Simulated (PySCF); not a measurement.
Vertical excitation energies

Compound: In(TeMe2)H3, C₂H₉InTe.
SMILES: `[H][In]([H])([H])<-[Te](C)C`

Level of theory: TDDFT CAM-B3LYP/def2-SVPD, vertical, gas phase, core orbitals frozen in the response, def2 core potentials past Kr in PySCF 2.14.0, density-fitted response routines. Geometry: PBE0-D3(BJ)/def2-SVP; no solvent, vibrations or thermal averaging. Spin–orbit coupling is left out.

```json
{"state": "S1", "E (eV)": "4.45", "E (kJ/mol)": "429", "λ (nm)": "278.9", "f": "0.0015", "|μ| (D)": "0.30", "main configurations (H = HOMO, L = LUMO)": "H→L (93%)"}
{"state": "S2", "E (eV)": "5.60", "E (kJ/mol)": "541", "λ (nm)": "221.3", "f": "0.016", "|μ| (D)": "0.86", "main configurations (H = HOMO, L = LUMO)": "H→L+2 (61%), H→L+1 (26%), H→L+6 (9%)"}
{"state": "S3", "E (eV)": "5.90", "E (kJ/mol)": "569", "λ (nm)": "210.2", "f": "0.317", "|μ| (D)": "3.76", "main configurations (H = HOMO, L = LUMO)": "H→L+1 (65%), H→L+2 (26%)"}
{"state": "S4", "E (eV)": "6.05", "E (kJ/mol)": "584", "λ (nm)": "204.9", "f": "0.011", "|μ| (D)": "0.69", "main configurations (H = HOMO, L = LUMO)": "H-1→L+1 (59%), H-1→L+3 (14%), H-1→L+4 (10%)"}
{"state": "S5", "E (eV)": "6.07", "E (kJ/mol)": "586", "λ (nm)": "204.2", "f": "0.0058", "|μ| (D)": "0.50", "main configurations (H = HOMO, L = LUMO)": "H-1→L (43%), H-2→L+1 (29%)"}
{"state": "S6", "E (eV)": "6.14", "E (kJ/mol)": "593", "λ (nm)": "201.8", "f": "0.0006", "|μ| (D)": "0.16", "main configurations (H = HOMO, L = LUMO)": "H-1→L (51%), H-2→L+1 (26%), H-2→L+3 (10%)"}
{"state": "S7", "E (eV)": "6.22", "E (kJ/mol)": "601", "λ (nm)": "199.2", "f": "0.068", "|μ| (D)": "1.69", "main configurations (H = HOMO, L = LUMO)": "H-2→L (86%)"}
{"state": "S8", "E (eV)": "6.71", "E (kJ/mol)": "648", "λ (nm)": "184.7", "f": "0.281", "|μ| (D)": "3.32", "main configurations (H = HOMO, L = LUMO)": "H→L+3 (71%), H→L+4 (16%)"}
{"state": "S9", "E (eV)": "6.78", "E (kJ/mol)": "654", "λ (nm)": "182.9", "f": "0.036", "|μ| (D)": "1.19", "main configurations (H = HOMO, L = LUMO)": "H-2→L+2 (62%), H-2→L+4 (13%), H-2→L+1 (11%)"}
{"state": "S10", "E (eV)": "6.90", "E (kJ/mol)": "666", "λ (nm)": "179.6", "f": "0.085", "|μ| (D)": "1.81", "main configurations (H = HOMO, L = LUMO)": "H-1→L+2 (56%), H-1→L+4 (17%), H-1→L+3 (12%)"}
```

Triplets (Tamm–Dancoff): T1 4.00 eV, H→L (90%); T2 4.77 eV, H→L+1 (58%), H→L+2 (20%), H→L+6 (13%); T3 5.42 eV, H→L+2 (60%), H→L+1 (23%); T4 5.63 eV, H-3→L (59%), H-1→L (22%).

The lowest singlet comes at 279 nm (429 kJ/mol) in the ultraviolet; it is very weak; its leading configuration is HOMO→LUMO (93%). The strongest level in the table is S3 at 5.90 eV (210 nm, f = 0.317). Löwdin shares by element: HOMO tellurium 62%, indium 14%, carbon 13%; LUMO tellurium 62%, carbon 22%, indium 5%. Weighted by f, the mean energy of these states is 6.34 eV. Of the 10 states listed, 7 reach f = 0.01 and none stays under 0.0005. The listed states span 2.46 eV, and the widest gap between neighbours is 1.16 eV (S1 to S2). The vertical ionisation energy (ΔSCF) is 8.88 eV, 1.98 eV above S10. The window holds the lowest 10 singlets.

Run time: the TDDFT CAM-B3LYP/def2-SVPD run behind this (13 atoms in its input) took 6.1 min of wall time on one thread of Arm Neoverse N1, with a peak memory of 1.1 GiB. The host was shared with other jobs.
